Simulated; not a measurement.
Results of a calculation; reference values are marked as such.
Species: the neptunium ion Np72+. Configuration: [Ar] 3d3 (the NIST ground configuration). Level of theory: Dirac Kohn-Sham, PBE, spin-unpolarised, spherical densities, finite nucleus; open shells fill j = l - 1/2 first; Fermi nuclear charge, rms radius 5.7436 fm (a radial shooting solver on a logarithmic mesh with Libxc functionals).

Unscreened Slater integrals over Kohn-Sham orbitals (cm^-1). Large and small components are both included. Empty in this configuration: 3d5/2.

\begin{tabular}{lr}
integral & value \\ \hline
F0(3d3/2,3d3/2) & 1604400 \\
F2(3d3/2,3d3/2) & 821070 \\
F0(3d3/2,3p3/2) & 1449700 \\
F2(3d3/2,3p3/2) & 673980 \\
G1(3d3/2,3p3/2) & 672880 \\
G3(3d3/2,3p3/2) & 456640 \\
F0(3d3/2,3p1/2) & 1550200 \\
G1(3d3/2,3p1/2) & 841380 \\
F0(3d3/2,3s1/2) & 1489900 \\
G2(3d3/2,3s1/2) & 586780 \\
F0(3d3/2,3d5/2) & 1573700 \\
F2(3d3/2,3d5/2) & 810320 \\
G2(3d3/2,3d5/2) & 783450 \\
G4(3d3/2,3d5/2) & 507270 \\
F0(3p3/2,3p3/2) & 1361500 \\
F2(3p3/2,3p3/2) & 671910 \\
F0(3p3/2,3p1/2) & 1437400 \\
G2(3p3/2,3p1/2) & 660770 \\
F0(3p3/2,3s1/2) & 1390800 \\
G1(3p3/2,3s1/2) & 891380 \\
F0(3p3/2,3d5/2) & 1427500 \\
F2(3p3/2,3d5/2) & 678370 \\
G1(3p3/2,3d5/2) & 695690 \\
G3(3p3/2,3d5/2) & 472560 \\
F0(3p1/2,3p1/2) & 1535000 \\
F0(3p1/2,3s1/2) & 1473900 \\
G1(3p1/2,3s1/2) & 895700 \\
F0(3p1/2,3d5/2) & 1522600 \\
G3(3p1/2,3d5/2) & 544370 \\
F0(3s1/2,3s1/2) & 1426200 \\
F0(3s1/2,3d5/2) & 1466300 \\
G2(3s1/2,3d5/2) & 599270 \\
F0(3d5/2,3d5/2) & 1545400 \\
F2(3d5/2,3d5/2) & 802400 \\
F4(3d5/2,3d5/2) & 519960 \\
\end{tabular}

Time and hardware: the calculation behind this needed 0.07 s on one thread (processor not recorded).
